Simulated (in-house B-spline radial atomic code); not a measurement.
Whole-atom quantities along the 57-electron series, configuration [Kr] 4d10 4f11. Breit and QED terms are first order and not part of the total energy; the density at the nucleus is averaged over the nuclear charge. Computed with a B-spline radial code for spherical atoms: Dirac-Hartree-Fock, average of the configuration, finite nuclei.

For ions that NIST doesn't list, the configuration is carried over from the isoelectronic series.

| ion | Z | E/Z² (Eh) | Σ<r²> (bohr²) | n(0)/Z³ (bohr⁻³) | Lamb diamagnetic shielding (ppm) | repulsion over attraction | Breit energy (eV) | vacuum polarisation (eV) | Dirac less non-relativistic energy (Eh) |
| --- | --- | --- | --- | --- | --- | --- | --- | --- | --- |
| Md44+ | 101 | -3.399 | 3.0687 | 11.008 | 15495.3 | 0.094071 | 1382.99 | -383.78 | -3736.47 |
| No45+ | 102 | -3.4173 | 2.9758 | 11.627 | 15781.7 | 0.092834 | 1434.68 | -409.17 | -3924.01 |
| Lr46+ | 103 | -3.4358 | 2.8868 | 12.227 | 16074 | 0.091608 | 1487.97 | -436.06 | -4119.5 |
| Rf47+ | 104 | -3.4545 | 2.8017 | 12.93 | 16374.2 | 0.090381 | 1543.04 | -465.12 | -4324.3 |
| Db48+ | 105 | -3.4734 | 2.7201 | 13.683 | 16681.9 | 0.089159 | 1599.9 | -496.24 | -4538.35 |
| Sg49+ | 106 | -3.4926 | 2.6418 | 14.49 | 16997.5 | 0.087941 | 1658.63 | -529.6 | -4762.09 |
| Bh50+ | 107 | -3.512 | 2.5668 | 15.355 | 17321.5 | 0.086726 | 1719.29 | -565.37 | -4995.96 |
| Hs51+ | 108 | -3.5317 | 2.4947 | 16.314 | 17654.9 | 0.085512 | 1782 | -603.91 | -5240.73 |
| Mt52+ | 109 | -3.5515 | 2.4254 | 17.198 | 17995.6 | 0.08431 | 1846.66 | -644.48 | -5495.32 |
| Ds53+ | 110 | -3.5717 | 2.3588 | 18.192 | 18346.8 | 0.083108 | 1913.54 | -688.28 | -5761.89 |
| Rg54+ | 111 | ? | ? | ? | ? | ? | ? | ? | ? |
| Cn55+ | 112 | ? | ? | ? | ? | ? | ? | ? | ? |
| Fl57+ | 114 | ? | ? | ? | ? | ? | ? | ? | ? |
| Mc58+ | 115 | -3.6782 | 2.0616 | 24.736 | 20279 | 0.077092 | 2284.91 | -964.23 | -7293.06 |
| Lv59+ | 116 | -3.7007 | 2.0084 | 26.321 | 20704.5 | 0.075891 | 2367.3 | -1032.57 | -7642.84 |
| Ts60+ | 117 | -3.7237 | 1.9572 | 28.086 | 21146.4 | 0.074685 | 2452.84 | -1106.72 | -8009.63 |
| Og61+ | 118 | -3.7472 | 1.9077 | 29.992 | 21604.6 | 0.073478 | 2541.6 | -1186.8 | -8393.78 |

(1) Fill in the row of Rg54+.

(2) Fill in the row of Cn55+.

(3) Fill in the row of Fl57+.

(4) With what power of Z does the column «Dirac less non-relativistic energy (Eh)» change over this range?

## Answers

(1) E/Z² (Eh): -3.5923; Σ<r²> (bohr²): 2.2948; n(0)/Z³ (bohr⁻³): 19.348; Lamb diamagnetic shielding (ppm): 18709.8; repulsion over attraction: 0.081901; Breit energy (eV): 1982.82; vacuum polarisation (eV): -735.87; Dirac less non-relativistic energy (Eh): -6041.46.

(2) E/Z² (Eh): -3.6132; Σ<r²> (bohr²): 2.2332; n(0)/Z³ (bohr⁻³): 20.532; Lamb diamagnetic shielding (ppm): 19083.2; repulsion over attraction: 0.0807; Breit energy (eV): 2054.43; vacuum polarisation (eV): -786.69; Dirac less non-relativistic energy (Eh): -6333.3.

(3) E/Z² (Eh): -3.6561; Σ<r²> (bohr²): 2.1167; n(0)/Z³ (bohr⁻³): 23.191; Lamb diamagnetic shielding (ppm): 19866.5; repulsion over attraction: 0.078297; Breit energy (eV): 2205.31; vacuum polarisation (eV): -900.33; Dirac less non-relativistic energy (Eh): -6958.13.

(4) A fit of the logarithm of its size against log Z from Z = 101 to 118 has slope 5.20. An unscreened hydrogenic electron would give 4 at low Z; screening makes the apparent power larger near the neutral end, and relativity raises it again at high Z.

Run times: 34 timed runs behind this took 0.05 to 1.3 s of wall time each (median 0.36 s), on one thread (processor not recorded).
